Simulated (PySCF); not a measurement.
C₃H₈N, doublet, at a GFN2-xTB geometry; BLYP/6-31G, TDA (PySCF).

A correct input:

PySCF was given this input:
```python
from pyscf import gto, scf, dft, tdscf

mol = gto.Mole()
mol.atom = '''
    C     1.341791    0.824817    0.333674
    C     0.803040   -0.325119   -0.438862
    N    -0.579912   -0.483520   -0.584170
    C    -1.456909   -0.138659    0.507845
    H     1.044644    0.774975    1.383040
    H     2.427855    0.811949    0.287835
    H     1.000158    1.793817   -0.055895
    H     1.365356   -0.683104   -1.285854
    H    -0.819063   -1.366454   -1.017383
    H    -1.278509   -0.736502    1.412678
    H    -2.488411   -0.288548    0.190895
    H    -1.320175    0.912274    0.757929
'''
mol.basis = '6-31g'
mol.charge = 0
mol.spin = 1
mol.verbose = 3
mol.build()

mf = dft.UKS(mol)
mf.xc = 'blyp'
mf.kernel()
td = mf.TDA()
td.nstates = 5
td.kernel()
td.analyze()
```

It converges to -173.67611 Eh.

Edit:
```diff
 td.nstates = 5
+td.analyze()
 td.kernel()
-td.analyze()
```

Task: What happens when this is run?

Result: td.analyze() was called ahead of td.kernel(). The run stops with an error: `TypeError: unsupported operand type(s) for *: 'NoneType' and 'float'`.

Edit:
```diff
 '''
-mol.basis = '6-31g'
+mol.basis = 'sto-3g'
 mol.charge = 0
```

Task: What does the program do after this edit?

Result: A minimal basis was used for excited states. The run ends without an error and gives excitation energies of 6.99, 8.12, 8.71, 8.94, 9.44 eV, where the correct input gives 3.66, 4.41, 5.35, 5.52, 5.84 eV.

Edit:
```diff
 td = mf.TDA()
-td.nstates = 5
+td.nstate = 5
 td.kernel()
```

Task: What happens when this is run?

Result: td.nstate is no attribute, so the default of three states ran. The run ends without an error and gives excitation energies of 3.66, 4.41, 5.35 eV, where the correct input gives 3.66, 4.41, 5.35, 5.52, 5.84 eV.
